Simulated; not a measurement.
An input meant for the cluster Cu₂F (charge 0, doublet).

```yaml
crystal:
  periodic: [false, false, false]
  atoms:
    - {symbol: Cu, position_ang: [0.538358, 1.483446, -0.999335]}
    - {symbol: Cu, position_ang: [-0.544867, -1.482075, 0.997754]}
    - {symbol: F, position_ang: [0.006498, -0.001372, 0.001571]}
basis:
  gaussian: {orbitals: def2-mTZVP}
magnetization: {spin_polarized: true, initial_magnetization: 1}
hamiltonian: {xc: {name: B3LYP5}}
multiplicity: 3
output: {forces: true}
```

```sh
$ dft run in.yaml --threads 4 --pin off --events-out ev --progress --plain --max-ram 3916MiB
```

**Question.** Predict how the program answers.

**Answer.** The input was rejected before any iteration. The input holds a key that doesn't belong there (the spin goes under magnetization).
```
Error: YAML parse error: error: line 11 column 1: unknown field `multiplicity`, expected one of crystal, accuracy, basis, kpoints, hamiltonian, magnetization, projection, total_charge, correlation, batch, efield, external_charges, scf, relax, neb, saddle, md, ramp, phonons, dielectric, real_time, elastic, magnetic_configurations, gw, evaluate, workflow, output, checkpoint, execution
 9 | magnetization: {spin_polarized: true, initial_magnetization: 1}
10 | hamiltonian: {xc: {name: B3LYP5}}
11 | multiplicity: 3
12 | output: {forces: true}
```

Timing: the run behind this (3 atoms in its input) lasted 0.05 s of wall time on 4 threads of Arm Neoverse N1. The host was shared, and the program was a development build.
